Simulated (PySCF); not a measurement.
# `C#CC1(Br)CC(=O)C1`, C$_{6}$H$_{5}$BrO

Cartesian coordinates in Å; atom numbers follow the order of the lines, from 1:
```xyz
13

C     2.4316    0.6059    1.0210
C     1.3754    0.5621    0.4581
C     0.1164    0.5378   -0.2289
Br   -0.0733    2.2359   -1.2588
C    -1.1115    0.2167    0.6503
C    -1.2691   -1.0801   -0.1198
O    -1.9806   -2.0294    0.0005
C    -0.1506   -0.7229   -1.0792
H     3.3530    0.6306    1.5217
H    -1.9524    0.8973    0.5224
H    -0.9114    0.1070    1.7158
H    -0.5018   -0.5224   -2.0908
H     0.6699   -1.4380   -1.1301
```

Theory: GIAO PBE/pcSseg-1 magnetisability, rotational g tensor and spin-rotation constants, non-relativistic, gas phase (PySCF 2.14.0). Geometry: GFN2-xTB.

The calculation is non-relativistic, which matters for the atoms heavier than Zn.

**Question.** Give the nuclear spin-rotation constants along the inertial axes (H = +C I·J) beside the isotropic shieldings.

**Answer.** Rotational constants 2.0480, 1.0157, 0.7626 GHz. A star marks the isotopologue with that one atom substituted, in its own axes.
| atom | isotope | Caa (kHz) | Cbb (kHz) | Ccc (kHz) | mean (kHz) | σ (ppm) |
| --- | --- | --- | --- | --- | --- | --- |
| Br4 | 79Br | 2.500 | 2.472 | 2.787 | 2.586 | 1528.5 |
| H9 | 1H | -0.226 | 0.029 | -0.092 | -0.096 | 29.2 |
| H10 | 1H | -0.205 | -0.004 | -0.043 | -0.084 | 27.4 |
| H11 | 1H | -0.215 | -0.029 | -0.022 | -0.089 | 27.7 |
| H12 | 1H | -0.205 | -0.003 | -0.043 | -0.084 | 27.4 |
| H13 | 1H | -0.216 | -0.030 | -0.021 | -0.089 | 27.6 |
| C1 | 13C* | 0.618 | 0.123 | 0.237 | 0.326 | 98.8 |
| C2 | 13C* | 0.766 | 0.006 | 0.303 | 0.358 | 91.0 |
| C3 | 13C* | 0.403 | 0.203 | 0.158 | 0.255 | 128.3 |
| C5 | 13C* | 0.420 | 0.266 | 0.177 | 0.288 | 108.6 |
| C6 | 13C* | 1.010 | 0.260 | 0.418 | 0.563 | -23.8 |
| O7 | 17O* | -2.042 | -0.179 | -0.492 | -0.904 | -345.1 |

For the geometry as given, no vibrational averaging.

**Question.** How do the rotational constants and the g tensor change when H9, H10, H11, H12, H13 are replaced by deuterium?

**Answer.** Constants 1.8202, 0.9787, 0.7343 GHz; g -0.0207, -0.0156, -0.0133, against -0.0232, -0.0163, -0.0138 before.

Run time: the PySCF run behind this (13 atoms in its input) took 32 s (wall time) on one thread of Intel Xeon 6975P-C, with a peak memory of 0.73 GiB. The host was shared with other jobs.
